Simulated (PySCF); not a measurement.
Removing the step error of a finite difference

System: CH6BeSSi (SMILES C[S][Be][SiH3]), singlet, geometry from GFN2-xTB (such geometries of metal compounds can be far from the true shape). Level: B3LYP/6-31G*, polarisability (PySCF). Sums are taken with unrounded values, so a last digit can differ.

Second differences of the energy in a field along z gave a polarisability along z of 87.646 bohr³ at step 0.02 and 93.106 bohr³ at step 0.05 (atomic units).

Question: Extrapolate to zero step.

Answer: The leading error of a symmetric difference goes as h², so A(h) = A0 + c h². Then c = (93.106 - (87.646))/(0.05² - 0.02²) = 2600 (atomic units) and A0 = 87.646 - c × 0.02² = 86.606 bohr³. The analytic value from the same program and level is 86.785 bohr³: the smaller step missed it by 0.860, the extrapolation by -0.180.
